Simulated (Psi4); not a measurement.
The Psi4 input:
```
memory 2 GB

molecule {
0 1
C    -0.09595435   -1.37900221   -0.63235794
C    -0.00858858    0.00214056    0.02848589
C    -0.50866758    1.07957765   -0.94154145
C     1.42871705    0.29720240    0.45618667
O    -0.78289461    0.02189772    1.21917324
H     0.54676794   -1.42221073   -1.50718596
H     0.21686821   -2.14623198    0.07195239
H    -1.11835375   -1.59064795   -0.94283205
H    -0.48794541    2.05242328   -0.45605771
H     0.12084258    1.11507526   -1.82626732
H    -1.53138047    0.86979942   -1.25225042
H     2.08967227    0.29979049   -0.40550846
H     1.76209921   -0.45800822    1.16245756
H     1.47267483    1.26612584    0.94563571
H    -1.70112776   -0.16080754    0.99203142
}

set {
  basis 3-21g
}

energy('m06-2x')
print_variables()
```

What total energy does Psi4 with M06-2X/3-21G give?

-232.2750 Eh

Give the number of basis functions at the level M06-2X/3-21G.

65

What nuclear repulsion energy does M06-2X/3-21G give?

199.9133 Eh

What is the computed dipole moment (M06-2X/3-21G)?

1.63 D

Roughly what does it cost on one core?

very roughly 24 core-seconds.
